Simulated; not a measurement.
Results of a calculation; reference values are marked as such.
Species: the phosphorus ion P3+. Configuration: [Ne] 3s2 (the NIST ground configuration).

Level of theory: non-relativistic Kohn-Sham, PBEsol, spin-polarised, spherical densities, point nucleus (a radial shooting solver on a logarithmic mesh with Libxc functionals).

Energy parts (eV):
| part | energy |
|---|---|
| total | -9205.886 |
| kinetic | 9193.243 |
| electron-nucleus | -21483.393 |
| Hartree | 3665.509 |
| exchange-correlation | -581.245 |

Orbitals (lengths in bohr, moments of r in powers of bohr):
| orbital | occ. | eigenvalue (eV) | <r^2> | <r> |
|---|---|---|---|---|
| 1s | 2 | -2113.719 | 0.01457 | 0.1041 |
| 2s | 2 | -211.0034 | 0.3233 | 0.5209 |
| 2p | 6 | -162.8356 | 0.2933 | 0.4838 |
| 3s | 2 | -45.4444 | 3.200 | 1.675 |

The highest occupied level is 3s at -45.444 eV. Virial ratio -V/T = 2.00138. The electron density at the nucleus is 2189 e/bohr^3. For comparison, the ionisation energy in NIST's Atomic Spectra Database is 51.444 eV (measured). In exact Kohn-Sham theory the highest level is minus the ionisation energy, but local and semilocal functionals leave it too shallow, through self-interaction and a potential that decays too fast; potentials with the right tail come closer. The density falls to 0.001 e/bohr^3 at r = 3.08 bohr.

The run behind this needed 0.08 s of wall time on one thread of Arm Neoverse V2. The host was shared, so the time is rough.
